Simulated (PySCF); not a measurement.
## Spin-rotation constants: `C=CC(=C)C(=O)CC`, C₇H₁₀O

Molfile (atoms numbered from 1):
```
C7H10O
     RDKit          3D

 18 17  0  0  0  0  0  0  0  0999 V2000
    2.0670   -0.4469   -1.7046 C   0  0  0  0  0  0  0  0  0  0  0  0
    2.1069    0.2962   -0.6052 C   0  0  0  0  0  0  0  0  0  0  0  0
    0.9439    0.7276    0.1595 C   0  0  0  0  0  0  0  0  0  0  0  0
    1.0708    1.4874    1.2487 C   0  0  0  0  0  0  0  0  0  0  0  0
   -0.4123    0.3223   -0.3339 C   0  0  0  0  0  0  0  0  0  0  0  0
   -0.8307    0.6331   -1.4206 O   0  0  0  0  0  0  0  0  0  0  0  0
   -1.1913   -0.5308    0.6454 C   0  0  0  0  0  0  0  0  0  0  0  0
   -2.5760   -0.8917    0.1271 C   0  0  0  0  0  0  0  0  0  0  0  0
    2.9671   -0.7278   -2.2240 H   0  0  0  0  0  0  0  0  0  0  0  0
    1.1402   -0.7841   -2.1361 H   0  0  0  0  0  0  0  0  0  0  0  0
    3.0584    0.6248   -0.2056 H   0  0  0  0  0  0  0  0  0  0  0  0
    2.0381    1.8135    1.5939 H   0  0  0  0  0  0  0  0  0  0  0  0
    0.2213    1.8409    1.8074 H   0  0  0  0  0  0  0  0  0  0  0  0
   -1.2576    0.0079    1.5930 H   0  0  0  0  0  0  0  0  0  0  0  0
   -0.5994   -1.4317    0.8324 H   0  0  0  0  0  0  0  0  0  0  0  0
   -3.1009   -1.5199    0.8425 H   0  0  0  0  0  0  0  0  0  0  0  0
   -3.1584    0.0100   -0.0450 H   0  0  0  0  0  0  0  0  0  0  0  0
   -2.4960   -1.4243   -0.8171 H   0  0  0  0  0  0  0  0  0  0  0  0
  1  2  2  0
  2  3  1  0
  3  4  2  0
  3  5  1  0
  5  6  2  0
  5  7  1  0
  7  8  1  0
  1  9  1  0
  1 10  1  0
  2 11  1  0
  4 12  1  0
  4 13  1  0
  7 14  1  0
  7 15  1  0
  8 16  1  0
  8 17  1  0
  8 18  1  0
M  END
```

Computed, not measured: GIAO KT3/pcSseg-1 magnetisability, rotational g tensor and spin-rotation constants, non-relativistic, gas phase (PySCF). Geometry: GFN2-xTB.

Problem. Give the nuclear spin-rotation constants along the inertial axes (H = +C I·J) beside the isotropic shieldings.

Solution. Rotational constants 3.1917, 1.4500, 1.1763 GHz. A star marks the isotopologue with that one atom substituted, in its own axes.
```csv
atom,isotope,Caa (kHz),Cbb (kHz),Ccc (kHz),mean (kHz),σ (ppm)
H9,1H,0.108,-0.077,-0.123,-0.030,26.4
H10,1H,0.102,-0.053,-0.138,-0.029,26.3
H11,1H,0.199,-0.082,-0.135,-0.006,25.6
H12,1H,0.138,-0.077,-0.139,-0.026,26.5
H13,1H,0.025,-0.049,-0.125,-0.050,26.7
H14,1H,-0.335,0.062,-0.128,-0.134,28.9
H15,1H,-0.318,-0.168,0.044,-0.147,29.3
H16,1H,-0.119,-0.150,-0.068,-0.112,30.8
H17,1H,-0.269,-0.162,0.004,-0.142,30.6
H18,1H,-0.310,0.032,-0.136,-0.138,30.5
C1,13C*,1.341,0.447,0.170,0.652,70.0
C2,13C*,1.468,0.455,0.210,0.711,53.8
C3,13C*,1.510,0.528,0.228,0.755,37.1
C4,13C*,1.238,0.438,0.195,0.624,73.4
C5,13C*,1.676,0.518,0.439,0.878,-12.5
O6,17O*,-1.899,-0.776,-0.649,-1.108,-286.3
C7,13C*,0.502,0.283,0.225,0.337,143.3
C8,13C*,0.443,0.189,0.156,0.263,173.9
```
For the geometry as given, no vibrational averaging.

The PySCF run behind this (18 atoms in its input) took 45 s (wall time) on one thread of Arm Neoverse V1, with a peak memory of 0.67 GiB. The host was shared with other jobs, which can slow a run.
